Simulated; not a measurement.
Si6+, 8 electrons, occupied as [He] 2s1 2p5 (not the ground configuration).

All-electron calculation, Dirac Kohn-Sham, HCTH/407, spin-unpolarised, spherical densities, point nucleus; open shells are shared between the two j in proportion to 2j + 1. Program: a radial shooting solver on a logarithmic mesh with Libxc functionals.

Energy parts (eV):
part                      energy
total                  -7367.576
kinetic                 7388.721
electron-nucleus      -16501.615
Hartree                 2203.209
exchange-correlation    -457.891

Orbitals (lengths in bohr, moments of r in powers of bohr; <r^-3> diverges for s and p1/2):
| orbital | occ. | eigenvalue (eV) | <1/r> | <r^-3> | <r> | small-component weight |
|---|---|---|---|---|---|---|
| 1s1/2 | 2 | -1942.065 | 13.64 | - | 0.1112 | 2.46e-03 |
| 2s1/2 | 1 | -270.9787 | 2.751 | - | 0.5329 | 3.97e-04 |
| 2p1/2 | 1.66667 | -230.4086 | 2.665 | - | 0.4853 | 3.78e-04 |
| 2p3/2 | 3.33333 | -229.6354 | 2.652 | 56.55 | 0.4870 | 3.76e-04 |

The highest occupied level is 2p3/2 at -229.64 eV. Summed over all electrons, <r^2> = 1.828 bohr^2, which gives a Langevin (diamagnetic) susceptibility term of -1.45 x 10^-6 cm^3/mol.

Run time: the run behind this took 0.04 s of wall time on one thread (processor not recorded).
